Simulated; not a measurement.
`N#C[SiH2]Cl` + CH₃OH → `CO[SiH2]C#N` + HCl at 400 K and 1 bar (ligand exchange at the Si–Cl bond).

Computed with an electronic-structure code on PBE0-D4/def2-TZVP structures; ΔE is electronic, products minus reactants. CCSD(T)/CBS is the MP2 limit (def2-TZVPP, def2-QZVPP) plus CCSD(T) − MP2 in def2-TZVPP, frozen cores. This one scheme is used for every species. Each species was taken in one conformer, which may not be the lowest.

| species | CCSD(T)/CBS energy (Eh) | H − E (kJ/mol) | S (J/(mol·K)) |
| --- | --- | --- | --- |
| `N#C[SiH2]Cl` | -842.84721 | 95.6 | 331.2 |
| CH₃OH | -115.61712 | 151.2 | 252.6 |
| `CO[SiH2]C#N` | -498.08666 | 211.3 | 378.0 |
| HCl | -460.38127 | 29.6 | 195.4 |

H − E and S are ideal-gas, rigid-rotor, harmonic terms from PBE0-D4/def2-TZVP, for one conformer and one mirror image of each species. 1 Eh = 2625.50 kJ/mol, R = 8.31446 J/(mol·K).

Problem. By hand: ΔE, ΔH, ΔS and ΔG.

Solution. ΔE = (-498.08666) + (-460.38127) − (-842.84721) − (-115.61712) = -0.00360 Eh = -9.5 kJ/mol. Δ(H − E) = 211.3 + 29.6 − 95.6 − 151.2 = -5.9, so ΔH = -15.4 kJ/mol. ΔS = 378.0 + 195.4 − 331.2 − 252.6 = -10.4 J/(mol·K). ΔG = -15.4 − 400 × (-10.4)/1000 = -11.2 kJ/mol.

Problem. By hand: the equilibrium constant, and the temperature at which ΔG would vanish if ΔH and ΔS stayed fixed.

Solution. log₁₀ K = −ΔG/(RT ln 10) = 1.5. ΔG = 0 at ΔH/ΔS = 1481 K, though so small a ΔS makes that figure unsure.

The number of gas molecules stays the same, so ΔS is small and ΔH decides. A doubt of 5 kJ/mol in ΔE shifts log₁₀ K by 0.7 here. Other conformers and mirror images would add mixing entropy, several J/(mol·K) or more a flexible species. These are equilibria of isolated gas molecules and say nothing of rates. Largest T1 diagnostic: 0.012 (customary marks: 0.02 for closed shells, 0.045 for open ones).

Wall times of runs on species here (2 to 10 atoms): PBE0-D4/def2-TZVPP single point (4 runs), 0.2 to 3.9 s each on 2 to 4 threads; CCSD(T)/def2-TZVPP single point (4 runs), 0.25 s to 2.7 min each on 2 to 4 threads; MP2/def2-QZVPP single point (2 runs), 11 to 30 s each on 2 to 4 threads; CCSD(T)/def2-QZVPP single point (2 runs), 0.95 to 87 s each on 2 threads. The processor was Arm Neoverse N1 (where recorded). Some hosts were shared, so the times are rough. The program was a development build.
